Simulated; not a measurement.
Ideal-gas functions of CH₃FSiTe, SMILES `FC1[SiH2][Te]1` at 400 K and 1 bar, from a frequency run at PBE0-D4/def2-TZVP.

Molar mass 189.72 g/mol, point group C1 (symmetry number 1), electronic degeneracy 1, moments of inertia 105.681, 234.232, 320.281 u Å². Harmonic wavenumbers (cm⁻¹, unscaled): 216, 277, 366, 470, 513, 555, 653, 747, 900, 930, 1121, 1311, 2238, 2267, 3164.

Use S(trans) = R[1.5 ln M + 2.5 ln T − 1.1517]; rotational temperatures θ = 24.2544 K / I; S(rot) = R[ln(√π/σ · √(T³/θAθBθC)) + 1.5]; for each mode x = 1.438777 ν̃/T, S = R[x/(eˣ − 1) − ln(1 − e⁻ˣ)] and H = RT x/(eˣ − 1); 1 cm⁻¹ = 0.0119627 kJ/mol; R = 8.31446 J/(mol·K).

Problem. By hand: the entropy, in J/(mol·K).

Solution. Translation 180.4. Rotation: θ = 0.2295, 0.1035, 0.0757 K, giving 118.2. Vibration, mode by mode: 10.62, 8.68, 6.60, 4.87, 4.31, 3.82, 2.90, 2.22, 1.43, 1.31, 0.75, 0.43, 0.02, 0.02, 0.00, in all 48.0. Electronic 0.0. Sum 346.6 J/(mol·K).

Problem. By hand: H − E and G − E in kJ/mol, counted from the electronic energy.

Solution. Zero-point energy ½ × 15728 × 0.0119627 = 94.1; thermal vibration 11.9; translation, rotation and pV give 4 RT = 13.3. H − E = 119.3 kJ/mol, and G − E = 119.3 − 400 × 346.6/1000 = -19.3 kJ/mol.

Vibration gives 14 % of the entropy. The sum counts one conformer and one mirror image; others add a mixing term.

Wall times of runs on this molecule (7 atoms): PBE0-D4/def2-TZVP relaxation, 37 s; PBE0-D4/def2-TZVP vibrational analysis, 2.4 min. They ran on 2 threads of Arm Neoverse V1. The hosts were shared with other jobs. The program was a development build.
